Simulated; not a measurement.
Species: the actinium ion Ac72+. Configuration: [Ne] 3s2 3p5.

Calculated with a radial shooting solver on a logarithmic mesh with Libxc functionals: Dirac Kohn-Sham, exchange-only PBE, spin-unpolarised, spherical densities, finite nucleus; open shells fill j = l - 1/2 first; Fermi nuclear charge, rms radius 5.6697 fm.

Energy parts (eV):
total: -529102.83
kinetic: 665469.73
electron-nucleus: -1236983.34
Hartree: 48472.26
exchange: -6061.48

Orbitals (lengths in bohr, moments of r in powers of bohr; r(max) is where P^2 peaks):
| orbital | occ. | eigenvalue (eV) | r(max) | <r^2> | <r> | <1/r> | small-component weight |
|---|---|---|---|---|---|---|---|
| 1s1/2 | 2 | -113018.0 | 0.008616 | 0.0002873 | 0.01433 | 115.6 | 1.18e-01 |
| 2s1/2 | 2 | -25749.88 | 0.05084 | 0.004178 | 0.05895 | 29.30 | 2.80e-02 |
| 2p1/2 | 2 | -25107.19 | 0.03656 | 0.002892 | 0.04789 | 29.21 | 2.81e-02 |
| 2p3/2 | 4 | -21800.26 | 0.04498 | 0.004009 | 0.05744 | 22.14 | 2.42e-02 |
| 3s1/2 | 2 | -10188.40 | 0.1383 | 0.02424 | 0.1453 | 11.48 | 1.09e-02 |
| 3p1/2 | 2 | -9945.291 | 0.1276 | 0.02148 | 0.1356 | 11.39 | 1.08e-02 |
| 3p3/2 | 3 | -9065.000 | 0.1425 | 0.02612 | 0.1501 | 9.456 | 9.75e-03 |

The highest occupied level is 3p3/2 at -9065.0 eV. For comparison, the ionisation energy in NIST's Atomic Spectra Database is 9120 eV (theoretical). In exact Kohn-Sham theory the highest level is minus the ionisation energy, but local and semilocal functionals leave it too shallow, through self-interaction and a potential that decays too fast; potentials with the right tail come closer. The density falls to 0.001 e/bohr^3 at r = 0.47 bohr. The electron density at the nucleus is 4.827e+06 e/bohr^3.

Beside tabulated values, note that spin-unpolarised runs miss the spin-polarisation part of the exchange energy of open shells.

The calculation behind this took 0.04 s of wall time on one thread (processor not recorded).
